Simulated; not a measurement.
Stepwise reaction of `[CH3][GeH2][Cl]` with water, as a gas-phase model of exchange steps in deposition or etching. ΔE in kJ/mol; ΔG adds harmonic PBE0-D4 terms to CCSD(T)/CBS, at 1 bar.

Isolated molecules relaxed with PBE0-D4/def2-TZVP; ΔE leaves out vibrations. CBS: MP2 limit from def2 TZ/QZ plus the TZ coupled-cluster correction, frozen cores. This one scheme is used for every species. Functionals use def2-TZVPP. B3LYP here is the variant with VWN-RPA as its local correlation; programs differ in this. For Ge outer-core shells are correlated without core-valence functions, which leaves a few kJ/mol of doubt a bond. Scalar relativity is left out up to krypton. Each species was taken in one conformer, which may not be the lowest.

| step | reaction | PBE-D4 | B3LYP-D4 | ωB97M-V | CCSD(T)/CBS | ΔG(600 K) |
| --- | --- | --- | --- | --- | --- | --- |
| 1 | `[CH3][GeH2][Cl]` + H₂O → `[CH3][GeH]([OH])[Cl]` + H₂ | -19.8 | -21.5 | -20.6 | -18.4 | -16.1 |

Q: Give the row of step 2, `[CH3][GeH]([OH])[Cl]` + H₂O → `[CH3][Ge]([OH])([OH])[Cl]` + H₂. (An estimate is asked.)

A: The calculation gave: 
| step | reaction | PBE-D4 | B3LYP-D4 | ωB97M-V | CCSD(T)/CBS | ΔG(600 K) |
| --- | --- | --- | --- | --- | --- | --- |
| 2 | `[CH3][GeH]([OH])[Cl]` + H₂O → `[CH3][Ge]([OH])([OH])[Cl]` + H₂ | -30.9 | -33.1 | -32.7 | -30.9 | -29.2 |

Q: By hand: ΔE of the 2 steps together at CCSD(T)/CBS.

A: (-18.4) + (-30.9) = -49.3 kJ/mol, or -24.6 kJ/mol a step.

In ΔE each step is lower than the one before. All are downhill at CCSD(T)/CBS. ΔG lies between -29.2 and -16.1 kJ/mol a step. PBE-D4 differs from CCSD(T)/CBS by -1.4 to 0.0 kJ/mol a step. Isolated molecules leave out the surface, adducts and barriers. Largest T1 diagnostic: 0.011.

Wall-clock times of runs on species here (2 to 10 atoms): PBE-D4/def2-TZVPP single point (5 runs), 0.1 to 2.9 s each; PBE0-D4/def2-TZVPP single point (5 runs), 0.05 to 5.5 s each; B97M-V/def2-TZVPP single point (5 runs), 0.15 to 11 s each; wB97M-V/def2-TZVPP single point (5 runs), 0.15 to 15 s each; CCSD(T)/def2-TZVPP single point (5 runs), 0.1 s to 5.1 min each; PBE0-D4/def2-TZVP vibrational analysis (5 runs), 0.15 s to 3.1 min each. They ran on 2 to 4 threads of Arm Neoverse V2 (where recorded). Some hosts were shared, and the program was a development build.
